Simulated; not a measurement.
Sb, configuration [Kr] 4d10 5s2 5p2.5 6s0.5 (fractional occupations, a model configuration). Calculated with a radial shooting solver on a logarithmic mesh with Libxc functionals: Dirac Kohn-Sham, Wu-Cohen GGA, spin-unpolarised, spherical densities, finite nucleus; open shells fill j = l - 1/2 first; Fermi nuclear charge, rms radius 4.6802 fm.

Normalised radial functions P(r) = r R(r) (large component), r in bohr:

```
   r/bohr * 5p1/2, o 6p1/2 (the largest magnitude, 0.623, reaches the edge; | marks zero, & curves that meet)
 0.002685                             &
 0.004444                             &
 0.007356                             o*
  0.01218                             o*
     0.02                             o *
   0.0331                             |o  *
  0.05479                             |o    *
  0.08998                             |o  *
   0.1489                          * o|
   0.2465                     *     o |
   0.4081                             |o *
   0.6702                             |  o         *
    1.109                        *   o|
    1.836  *                     o    |
    3.016    *                      o |
    4.992                    *        |      o
    8.263                            *|             o
    13.68                             *          o
    22.46                             *  o
    37.18                             &
```

5p1/2: eigenvalue -6.738 eV, 3 radial nodes at r = 0.122, 0.374, 1.02 bohr, <r> = 2.72 bohr, 90 % of the charge inside 4.10 bohr. 6p1/2 (empty): eigenvalue -0.446 eV, 4 radial nodes at r = 0.121, 0.373, 1.00, 3.46 bohr, <r> = 11.0 bohr, 90 % of the charge inside 16.4 bohr.

Cost: the run behind this took 0.23 s of wall time on one thread (processor not recorded).
